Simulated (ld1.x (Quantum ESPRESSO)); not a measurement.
# Cutoff test, Mn (Z = 25), TM

```
Element                 : manganese
Generator               : ld1.x (Quantum ESPRESSO) 7.5
Type                    : norm-conserving Troullier–Martins (Kleinman–Bylander form)
Functional              : PBE
Relativity              : scalar-relativistic
Frozen core             : [Ne] 3s2
Valence charge          : 13
Reference configuration : 3p6 3d4 4s0 4p0 (charge +3)
Partial waves           : 4s (bound, empty): rc 2.00 bohr; 3p (bound): rc 0.85 bohr; 3d (bound): rc 1.70 bohr
Local potential         : all-electron potential smoothed inside 0.95 bohr (lloc = -1)
Core correction         : none
```

The pseudo-atom Hamiltonian at the reference potential is diagonalised in spherical Bessel functions j_l(qr) that vanish at 20 bohr, with q² up to the cutoff. All-electron valence levels (Ry): 4s -2.2172, 3p -6.6364, 4p -1.7212, 3d -3.0284.

Problem. How do the lowest levels (Ry) of each channel move with the cutoff, and are there ghosts?

Solution.

```
cutoff (Ry)      s #1     s #2     s #3     p #1     p #2     d #1     d #2     f #1     f #2  Σ f·Δε (mRy)
          8   -3.5674  -2.2045  -0.9469  -4.0082  -1.2772  -1.4327  -0.6805  -0.6301  -0.3902       22152.3
         18  -10.6419  -2.2147  -0.9560  -5.7472  -1.5686  -1.7437  -0.7851  -0.6337  -0.3926       10474.4
         30  -13.5575  -2.2168  -0.9566  -6.4611  -1.6879  -2.1474  -0.8920  -0.6344  -0.3931        4576.2
         50  -15.0835  -2.2172  -0.9593  -6.6193  -1.7216  -2.8724  -1.0162  -0.6346  -0.3932         727.0
         80  -15.4237  -2.2172  -0.9598  -6.6246  -1.7228  -3.0248  -1.0356  -0.6347  -0.3932          85.8
        120  -15.4655  -2.2172  -0.9600  -6.6349  -1.7237  -3.0282  -1.0361  -0.6347  -0.3932          10.6
        180  -15.4678  -2.2172  -0.9600  -6.6361  -1.7238  -3.0284  -1.0361  -0.6347  -0.3932           2.0
        300  -15.4678  -2.2172  -0.9600  -6.6365  -1.7238  -3.0284  -1.0361  -0.6347  -0.3932           0.0
        400  -15.4678  -2.2172  -0.9600  -6.6365  -1.7238  -3.0284  -1.0361  -0.6347  -0.3932           0.0
```

Result: ghost state, extra bound levels that the all-electron valence spectrum of the same l lacks: s at -210.4 eV (a true bound ghost makes a file unfit for plane-wave use); 10 mRy is reached at 140 Ry and 1 mRy at 230 Ry.

The run behind this took 2.5 s on one thread (processor not recorded).
